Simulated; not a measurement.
`C=C(F)C(F)=C(F)F` + `C=N` → `C=NC(=C)F` + `FC=C(F)F` at 400 K and 1 bar (substitution at a C–C bond).

Gas-phase electronic energies from the program, PBE0-D4/def2-TZVP geometries. CBS: MP2 limit from def2 TZ/QZ plus the TZ coupled-cluster correction, frozen cores. This one scheme is used for every species. One conformer a species, not always the lowest.

```
           species  CCSD(T)/CBS energy (Eh)  H − E (kJ/mol)  S (J/(mol·K))
`C=C(F)C(F)=C(F)F`               -552.49428           178.9          395.2
             `C=N`                -94.52360           119.4          238.9
       `C=NC(=C)F`               -271.00035           198.0          321.9
        `FC=C(F)F`               -376.01861            99.6          313.2
```

H − E and S are ideal-gas, rigid-rotor, harmonic terms from PBE0-D4/def2-TZVP, for one conformer and one mirror image of each species. 1 Eh = 2625.50 kJ/mol, R = 8.31446 J/(mol·K).

By hand: ΔE, ΔH, ΔS and ΔG.

ΔE = (-271.00035) + (-376.01861) − (-552.49428) − (-94.52360) = -0.00108 Eh = -2.8 kJ/mol. Δ(H − E) = 198.0 + 99.6 − 178.9 − 119.4 = -0.7, so ΔH = -3.5 kJ/mol. ΔS = 321.9 + 313.2 − 395.2 − 238.9 = 1.0 J/(mol·K). ΔG = -3.5 − 400 × (1.0)/1000 = -3.9 kJ/mol.

By hand: the equilibrium constant, and the temperature at which ΔG would vanish if ΔH and ΔS stayed fixed.

log₁₀ K = −ΔG/(RT ln 10) = 0.5. ΔH and −TΔS have one sign here, so there is no such temperature.

The number of gas molecules stays the same, so ΔS is small and ΔH decides. The sign of ΔG lies within the doubt. A doubt of 5 kJ/mol in ΔE shifts log₁₀ K by 0.7 here. Other conformers and mirror images would add mixing entropy, several J/(mol·K) or more a flexible species. These are equilibria of isolated gas molecules and say nothing of rates. Largest T1 diagnostic: 0.013 (customary marks: 0.02 for closed shells, 0.045 for open ones).

ΔS is within the doubt of such terms, so its sign, and with it that verdict, could turn.

Wall-clock times of runs on species here (5 to 10 atoms): PBE0-D4/def2-TZVP relaxation (4 runs), 8.5 to 35 s each; PBE0-D4/def2-TZVP vibrational analysis (4 runs), 11 s to 3.1 min each. They ran on 2 to 8 threads of Arm Neoverse V1 or Intel Xeon Platinum 8259CL (where recorded). Some hosts were shared, so the times are rough. The program was a development build.
